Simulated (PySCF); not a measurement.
Ground-state electric properties of a mixed set of molecules.

All values: CAM-B3LYP/def2-SVPD (PySCF) at PBE0-D3(BJ)/def2-SVP geometries, gas phase, one conformer each. Core orbitals are frozen in the response; Δα² is half the sum of the squared differences of the principal polarisabilities. Atoms past krypton carry effective core potentials. The calculation is non-relativistic apart from the core potentials, for germanium too. Dipoles and anisotropies that the point group forbids are given as zero.

Question: Rank by HOMO energy, lowest first.
A. `C[S@@+]([AlH3-])CC1=CC=CO1`
B. `Fc1cc(F)c(F)cc1F`
C. `COCCO`
D. `[O+]#[C-]->[Au][SiH3]`
E. `[F][GeH2][B](Cl)Cl`
F. `CC[C@H](C)F`

Answer: F (-10.51 eV), E (-9.95 eV), C (-9.32 eV), B (-8.75 eV), D (-8.59 eV), A (-8.13 eV).

Question: Rank by HOMO–LUMO gap, highest first.
A. `[BH3-][PH3+]`
B. `COCCO`
C. `O(C(COCC)=O)C=C`
D. `CC[C@H](C)F`
E. `[H][Au]<-[P](F)(F)F`
F. `Fc1cc(F)c(F)cc1F`

Answer: D (11.90 eV), A (10.73 eV), B (10.60 eV), C (9.34 eV), F (8.57 eV), E (8.40 eV).

Question: Rank by polarisability anisotropy Δα, highest first.
A. Au(CO)(SiH3) (`[O+]#[C-]->[Au][SiH3]`)
B. Au(PF3)H, `[H][Au]<-[P](F)(F)F`
C. `Fc1cc(F)c(F)cc1F` (1,2,4,5-tetrafluorobenzene)
D. `[PH3+][BH3-]`
E. `[CH2:1]=[CH:2][O:3][C:4](=[O:5])[CH2:6][O:7][CH2:8][CH3:9]` with C1–C2–O3–C4 179°, C2–O3–C4–O5 1°, O3–C4–C6–O7 -178°, C4–C6–O7–C8 74°, C6–O7–C8–C9 180°
F. `[CH3:1][O:2][CH2:3][CH2:4][OH:5]` with C1–O2–C3–C4 -174°, O2–C3–C4–O5 58°, C3–C4–O5–H -47° (2-methoxyethanol)

Answer: A (7.78 Å³), E (7.34 Å³), C (6.14 Å³), B (3.40 Å³), D (2.09 Å³), F (1.47 Å³).

All values together:

```tsv
SMILES	formula	μ (D)	HOMO (eV)	LUMO (eV)	α (Å³)	Δα (Å³)	electrons	α per electron (Å³)	ΔSCF removal energy (eV)
[BH3-][PH3+]	BH6P	4.19	-9.97	0.76	7.06	2.09	26	0.271	11.08
[O+]#[C-]->[Au][SiH3]	CH3AuOSi	3.49	-8.59	-1.32	11.75	7.78	110	0.107	9.37
C=COC(=O)COCC	C6H10O3	2.00	-8.85	0.49	13.04	7.34	70	0.186	–
Fc1cc(F)c(F)cc1F	C6H2F4	0.00	-8.75	-0.18	10.20	6.14	74	0.138	9.59
[F][GeH2][B](Cl)Cl	BCl2FGeH2	2.06	-9.95	-1.37	10.57	3.19	82	0.129	10.83
C[S@@+]([AlH3-])Cc1ccco1	C6H11AlOS	5.17	-8.13	0.38	18.53	4.29	84	0.221	8.76
[H][Au]<-[P](F)(F)F	AuF3HP	1.96	-9.15	-0.75	8.66	3.40	122	0.071	10.13
COCCO	C3H8O2	2.59	-9.32	1.28	7.32	1.47	42	0.174	10.25
CC[C@H](C)F	C4H9F	1.92	-10.51	1.39	7.74	1.47	42	0.184	11.45
```

Conformers: `[CH2:1]=[CH:2][O:3][C:4](=[O:5])[CH2:6][O:7][CH2:8][CH3:9]` with C1–C2–O3–C4 179°, C2–O3–C4–O5 1°, O3–C4–C6–O7 -178°, C4–C6–O7–C8 74°, C6–O7–C8–C9 180°; `[F:1][GeH2:2][B:3]([Cl:4])[Cl:5]` with F1–Ge2–B3–Cl4 -175°; `[CH3:1][S@@+:2]([AlH3-:3])[CH2:4][c:5]1[cH:6][cH:7][cH:8][o:9]1` with C1–S2–C4–C5 -62°, S2–C4–C5–C6 93°; `[CH3:1][O:2][CH2:3][CH2:4][OH:5]` with C1–O2–C3–C4 -174°, O2–C3–C4–O5 58°, C3–C4–O5–H -47°; `[CH3:1][CH2:2][C@H:3]([CH3:4])[F:5]` with C1–C2–C3–C4 179°.

A dash marks a removal energy that wasn't run or isn't settled.

By how much does the ΔSCF value exceed −ε(HOMO) over the species that have both?

By 0.63 to 1.11 eV, 0.89 eV on average, over 8 species.

Timing: 9 timed runs behind this (TDDFT CAM-B3LYP/def2-SVPD; inputs of 6 to 20 atoms) took 14 s to 12 min of wall time each (median 2.1 min), on one thread of Arm Neoverse N1 or Arm Neoverse V1 (where recorded). Some hosts were shared with other jobs, which can slow a run.
